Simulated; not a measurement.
Results of a calculation; reference values are marked as such.
Np2+, 91 electrons, occupied as [Rn] 5f5 (the NIST ground configuration). Code: a radial shooting solver on a logarithmic mesh with Libxc functionals. Model: Dirac Kohn-Sham, BLYP, spin-unpolarised, spherical densities, finite nucleus; open shells are shared between the two j in proportion to 2j + 1; Fermi nuclear charge, rms radius 5.7436 fm.

X-ray form factor f0, the Fourier transform of the density (f0(0) = 91):

| sin(theta)/lambda (1/angstrom) | f0 (electrons) |
|---|---|
| 0.05 | 89.953 |
| 0.1 | 87.074 |
| 0.15 | 82.993 |
| 0.2 | 78.395 |
| 0.25 | 73.798 |
| 0.3 | 69.491 |
| 0.4 | 62.054 |
| 0.5 | 55.957 |
| 0.6 | 50.782 |
| 0.8 | 42.377 |
| 1 | 35.958 |
| 1.25 | 29.756 |
| 1.5 | 24.818 |
| 2 | 18.030 |

Run time: the calculation behind this took 0.2 s (wall time) on one thread (processor not recorded).
